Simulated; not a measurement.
Program: an electronic-structure code.

input.yaml

```yaml
crystal:
  periodic: [false, false, false]
  atoms:
    - { symbol: Mo, position_ang: [-0.339321, -0.273644, -0.21358] }
    - { symbol: Cl, position_ang: [-0.266839, -0.223103, 2.082653] }
    - { symbol: Cl, position_ang: [1.966641, -0.317478, -0.348105] }
    - { symbol: Cl, position_ang: [-0.360754, 2.018453, -0.364766] }
    - { symbol: Cl, position_ang: [-2.648314, -0.346272, -0.188151] }
    - { symbol: F, position_ang: [-0.324522, -2.137576, -0.17027] }
    - { symbol: F, position_ang: [-0.401704, -0.395516, -2.07312] }
    - { symbol: H, position_ang: [2.515903, 2.38324, 1.839025] }
    - { symbol: H, position_ang: [2.211511, 2.282696, 2.538312] }
basis:
  gaussian: { orbitals: def2-SVP }
hamiltonian:
  xc: pbe
neb:
  order_check: false
  images: 5
  f_tol: 0.05
  max_iterations: 8
  final_atoms:
    - { symbol: Mo, position_ang: [-0.25519217, 0.05380018, -0.37190741] }
    - { symbol: Cl, position_ang: [1.63343543, 1.33035139, 3.01308921] }
    - { symbol: Cl, position_ang: [2.06544904, -0.32993029, -0.12035826] }
    - { symbol: Cl, position_ang: [-1.176909, 2.14292505, -0.30483061] }
    - { symbol: Cl, position_ang: [-2.33881607, -0.75377052, -0.98982459] }
    - { symbol: F, position_ang: [-0.3877041, -1.2212741, 0.96391304] }
    - { symbol: F, position_ang: [0.25960031, 0.27449595, -2.13348211] }
    - { symbol: H, position_ang: [0.33728396, 0.91838397, 0.927701] }
  initial_path: idpp
```

Launched with:

```bash
$ dft run input.yaml --threads 4 --pin off --max-ram 5120MiB --backend cpu --events-out ev --progress --plain --runs-dir out
```

Problem. Does this input run?

Solution. The program refused the input.

```
Error: invalid value for `neb.final_atoms`: lists 8 atoms but crystal.atoms has 9 — the final endpoint must contain the same atoms in the same order
```

The PBE/def2-SVP path search behind this (9 atoms in its input) lasted 0.03 s of wall time on 4 threads of Arm Neoverse V2. The host was shared with other jobs. The program was a development build.
